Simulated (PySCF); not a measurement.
Intended: F₆Si₂, charge -1, doublet, at a GFN2-xTB geometry (a state made from the parent by changing its charge; the spin is typed, not shown lowest), B3LYP/6-31G (PySCF).

Here is a job for PySCF.
```python
from pyscf import gto, scf, dft

mol = gto.Mole()
mol.atom = '''
F 
Si 1 1.683555
F  2 1.633591 1 92.783137
F  2 1.633591 3 98.863090 1 93.255072
Si 2 2.264172 3 102.394150 1 -161.871712
F  5 1.633591 2 102.394149 3 77.888907
F  5 1.633591 6 98.863090 2 -104.873216
F  5 1.683555 7 92.783137 6 93.255072
'''
mol.basis = '6-31g'
mol.charge = -1
mol.spin = 1
mol.verbose = 4
mol.build()

mf = dft.UKS(mol)
mf.xc = 'b3ylp'
mf.kernel()
```

Output, abridged:

```
[INPUT]  4 F      1.762875325626   1.611480734427  -0.255846992935 AA    3.331351557187   3.045257243080  -0.483480746440 Bohr   0.0
[INPUT]  5 Si     3.759113811586  -0.688068692444  -0.587445265288 AA    7.103695574968  -1.300261383607  -1.110110664567 Bohr   0.0
[INPUT]  6 F      3.679793470586  -2.299549426859  -0.331598277046 AA    6.953801854370  -4.345518626665  -0.626629926995 Bohr   0.0
[INPUT]  7 F      3.679793479002  -0.688068686487  -2.219109397430 AA    6.953801870274  -1.300261372350  -4.193509001592 Bohr   0.0
[INPUT]  8 F      5.442668811586  -0.688068709795  -0.587445273410 AA   10.285153440610  -1.300261416395  -1.110110679915 Bohr   0.0

nuclear repulsion = 606.549029576167
number of shells = 44
number of NR pGTOs = 224
number of NR cGTOs = 80
basis = 6-31g
ecp = {}

******** <class 'pyscf.dft.uks.UKS'> ********
method = UKS
initial guess = minao
damping factor = 0
level_shift factor = 0
DIIS = <class 'pyscf.scf.diis.CDIIS'>
diis_start_cycle = 1
diis_space = 8
diis_damp = 0
SCF conv_tol = 1e-09
SCF conv_tol_grad = None
SCF max_cycles = 50
direct_scf = True
direct_scf_tol = 1e-13
number electrons alpha = 42  beta = 41
XC library pyscf.dft.libxc version 7.1.2
    S. Lehtola, C. Steigemann, M. J. T. Oliveira, and M. A. L. Marques,  SoftwareX 7, 1–5 (2018)
XC functionals = b3ylp
Traceback (most recent call last):
  File "input.py", line 22, in <module>
  File "<string>", line 2, in kernel
  File "site-packages/pyscf/scf/hf.py", line 2089, in scf
  File "site-packages/pyscf/dft/uks.py", line 184, in dump_flags
  File "site-packages/pyscf/dft/rks.py", line 367, in dump_flags
  File "site-packages/pyscf/dft/libxc.py", line 301, in xc_reference
  File "site-packages/pyscf/dft/libxc.py", line 1435, in _get_xc
  File "site-packages/pyscf/dft/libxc.py", line 1426, in _get_system_xc
  File "site-packages/pyscf/dft/libxc.py", line 1279, in __init__
  File "site-packages/pyscf/dft/libxc.py", line 686, in parse_xc
  File "site-packages/pyscf/dft/libxc.py", line 637, in parse_token
KeyError: "LibXCFunctional: name 'B3YLP' not found."
```

**Question.** Find the mistake and give the fix.

**Answer.** The functional is misspelt as b3ylp. The program stops before any SCF cycle: `KeyError: "LibXCFunctional: name 'B3YLP' not found."`. Mend: type b3lyp.
```diff
 mf = dft.UKS(mol)
-mf.xc = 'b3ylp'
+mf.xc = 'b3lyp'
 mf.kernel()
```
The mended run converges to -1178.17188 Eh.
